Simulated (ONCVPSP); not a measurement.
# Scattering properties, ONCV potential for rhenium (Re)

ONCVPSP 4.0.1 input, shortened (lines: element, Z, core and valence counts, functional; n l f; lmax; l rc ep ncon nbas qcut; lloc lpopt rc5 dvloc0; l nproj debl; icmod fcfact rcfact), LDA (Perdew-Zunger), scalar-relativistic:

```
  Re 75.00   12    3        3      upf
    1    0    2.00
    2    0    2.00
    2    1    6.00
    3    0    2.00
    3    1    6.00
    3    2   10.00
    4    0    2.00
    4    1    6.00
    4    2   10.00
    4    3   14.00
    5    0    2.00
    5    1    6.00
    5    2    5.00
    6    0    1.50
    6    1    0.50
    2
    0    2.45    0.00    4    9    2.10
    1    2.90    0.00    3    7    3.30
    2    2.05    0.00    3    7    7.90
    2    5    2.05    0.00
    0    3    2.00
    1    1    0.70
    2    0    2.80
    3    1.75    1.75
```

The phase is arctan(r·R′/R) of the radial function R(r), unwrapped; energies in Ha, scanned from -2 to 5 Ha. A pole is an energy at which the radial function vanishes at the test radius. The pseudo phase is shifted by a multiple of π to meet the all-electron one at the reference energy, and phase errors are pseudo minus all-electron; the curves can meet again beyond the range given. Levels narrower than the energy grid can be missing from the lists of poles.

```
channel  radius (bohr)  reference energy (Ha)  poles, all-electron      poles, pseudo  unbroken range about the reference energy with phases within 0.05 rad  phase error 1 Ha above the reference energy (rad)
      s           2.49                  -0.25                 1.24               1.24                                                              below 2.9                                             -0.000
      p           2.95                  -0.07    -1.75, 1.14, 4.88  -0.43, 1.11, 4.01                                                            -0.3 to 1.7                                             -0.003
      d           2.08                  -0.23                 0.51               0.51                                                              below 2.0                                             -0.003
```

Note: ghosts flagged at negative energy: p at -11.9 eV; GHOST(+) flagged for s at 78.8 eV. A true bound ghost makes a file unfit for plane-wave use.

Phases in the s channel:

| E (Ha) | all-electron | pseudo |
| --- | --- | --- |
| -1.98 | 1.262 | 1.257 |
| -1.62 | 1.195 | 1.191 |
| -1.26 | 1.077 | 1.074 |
| -0.90 | 0.817 | 0.814 |
| -0.54 | 0.085 | 0.084 |
| -0.18 | -0.882 | -0.882 |
| 0.18 | -1.263 | -1.263 |
| 0.54 | -1.422 | -1.422 |
| 0.90 | -1.512 | -1.512 |
| 1.26 | -1.575 | -1.575 |
| 1.62 | -1.629 | -1.629 |
| 1.98 | -1.685 | -1.685 |
| 2.34 | -1.758 | -1.758 |
| 2.70 | -1.877 | -1.881 |
| 3.06 | -2.161 | -2.151 |
| 3.42 | -3.159 | -3.155 |
| 3.78 | -4.135 | -4.135 |
| 4.14 | -4.408 | -4.408 |
| 4.50 | -4.519 | -4.519 |
| 4.86 | -4.581 | -4.580 |

Timing: the ONCVPSP run behind this took 2.7 s of wall time on one thread (processor not recorded).
